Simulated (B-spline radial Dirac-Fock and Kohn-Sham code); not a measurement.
**Auger decay of the 1s hole in Md⁴⁺**

System: mendelevium as Md⁴⁺ in the configuration [Rn] 5f11.

Calculated with a radial atomic solver, using one-electron (LDA, Dirac) transition rates at Dirac-Fock energies. Kinetic energies are configuration averages from the vacuum level; the two-hole energies are estimated from single-hole states. The rates lack the Breit term, which in heavy atoms raises K-L1L1 and K-L1L2.

| transition | kinetic energy (eV) | width (meV) | share (%) |
| --- | --- | --- | --- |
| K-L1L1 | 88294.6 | 279 | 11.3 |
| K-L1L2 | 89254.0 | 479 | 19.4 |
| K-L1L3 | 95395.6 | 189 | 7.6 |
| K-L2L3 | 96280.2 | 397 | 16.0 |
| K-L3L3 | 102408.6 | 109 | 4.4 |
| K-L1M1 | 109476.2 | 116 | 4.7 |
| K-L1M2 | 109890.3 | 114 | 4.6 |
| K-L2M1 | 110419.6 | 80.0 | 3.2 |
| K-L2M3 | 112314.3 | 86.9 | 3.5 |
| K-L3M2 | 116932.8 | 71.2 | 2.9 |

The listed channels hold 78 % of the non-radiative rate. Summed by principal shells, of 2.47 eV in all: KLL 59.7 %, KLM 26.0 %, KLN 7.1 %, KMM 2.7 %, KLO 1.9 %, KMN 1.5 %.
